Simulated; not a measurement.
Reactions of `[OH][AlH][Cl]`.

Gas-phase electronic energies from the program, PBE0-D4/def2-TZVP geometries. CCSD(T)/CBS adds triple-zeta CCSD(T) − MP2 to the extrapolated MP2 energy (def2 sets, frozen cores). Small cases extrapolate CCSD(T) itself. Open shells (•) are unrestricted, without spin–orbit coupling. Spin–orbit coupling would lower the free atoms: a little for Al, Cl, O. Elements past krypton have def2 core potentials. Bonds to W are less sure, by a few kJ/mol each and by 10 to 20 or more in all where they break to atoms, as the def2 sets lack core-valence functions. Each species was taken in one conformer, which may not be the lowest.

Q: Order these by ΔE at CCSD(T)/CBS, lowest first. (Estimate.)
A. `[OH][AlH][Cl]` + CH₃OH → `C[O][AlH][Cl]` + H₂O
B. `[OH][AlH][Cl]` + `NCN[SiH2]N` → `N[SiH2][Al]([OH])[Cl]` + `NCN`
C. `[OH][AlH][Cl]` + `OCO[SiH3]` → `[SiH3]O[CH2][AlH][Cl]` + `OO`
D. `[OH][AlH][Cl]` → Al• + Cl• + 2 H• + O•
E. `[OH][AlH][Cl]` + `[OH][W]([OH])([OH])([OH])([OH])[F]` → `[OH][AlH][OH]` + `[OH][W]([OH])([OH])([OH])([F])[Cl]`
F. `[OH][AlH][Cl]` + H₂S → `[OH][AlH][SH]` + HCl
G. `[OH][AlH][Cl]` + `[SiH3]N[SiH3]` → `[SiH3][N]([SiH3])[AlH][Cl]` + H₂O
H. `[OH][AlH][Cl]` + `[AlH3]` → `[OH][AlH][AlH2]` + HCl

A: A (-0.2 kJ/mol), E (+8.1 kJ/mol), G (+30.5 kJ/mol), F (+54.2 kJ/mol), B (+68.3 kJ/mol), H (+166.7 kJ/mol), C (+442.9 kJ/mol), D (+1686.5 kJ/mol).

Largest T1 diagnostic: 0.022, for `[OH][W]([OH])([OH])([OH])([OH])[F]`.

Extrapolated directly: `[OH][AlH][Cl]` → Al• + Cl• + 2 H• + O•.

Wall-clock times of runs on species here (2 to 14 atoms): PBE0-D4/def2-TZVP relaxation (20 runs), 0.6 s to 1.8 min each on 2 to 4 threads, plus one NVIDIA H100 GPU for 3 of the runs; PBE0-D4/def2-TZVP vibrational analysis (17 runs), 0.8 s to 2.8 min each on 2 to 4 threads, plus one NVIDIA H100 GPU for 3 of the runs. They ran on various AMD EPYC, Arm Neoverse and Intel Xeon processors (where recorded). Some hosts and some GPUs were shared, and the program was a development build.
